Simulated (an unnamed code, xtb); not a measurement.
One start relaxed at several levels (xtb for GFN2-xTB, else the unnamed code in def2-TZVP; the unnamed code runs unrestricted): C3H7Se (intended: SMILES CC(C)[Se]), torsions set: C1-C2-C3-H9 = 180 deg, H5-C1-C2-C3 = 180 deg.

```xyz
11

C      1.2410    -0.2362     0.2811
C      0.0160     0.5302    -0.1858
C     -1.2141    -0.3568    -0.2694
Se    -0.3280     2.0636     1.0371
H      2.0962     0.4338     0.3268
H      1.4751    -1.0397    -0.4144
H      1.0804    -0.6663     1.2667
H      0.2089     0.9933    -1.1581
H     -2.0679     0.2312    -0.6074
H     -1.0523    -1.1651    -0.9788
H     -1.4554    -0.7880     0.7022
```
Charge 0, spin multiplicity 2.

Bonds are judged by distance (1.2 times the sum of covalent radii, 1.32 for bridging hydrogen, 1.5 where pieces are held stiffly; atoms across a flat four-ring of two O, N, S or halogen bridges, and doubly bridged s-block atoms, are not joined).

The multiplicity alone is fixed; the levels may sit in different spatial states.

```tsv
level	first stationary point	lowering from it (kcal/mol)	final structure	point group	C–C bonds (Å)	C–Se bonds (Å)	C–H bonds (Å)	lowest mode (cm⁻¹)	rough cost (core-s, shared machine)
GFN2-xTB	minimum	0.0	same bonds	Cs	1.518	1.994	1.088 to 1.094	214	-
PBE-D3(BJ)	minimum	0.0	same bonds	C1	1.524 to 1.530	1.978	1.099 to 1.103	157	400
```

GFN2-xTB: This xTB method has no spin polarisation; the multiplicity only sets the occupations.
PBE-D3(BJ): At the end point <S²> = 0.75.
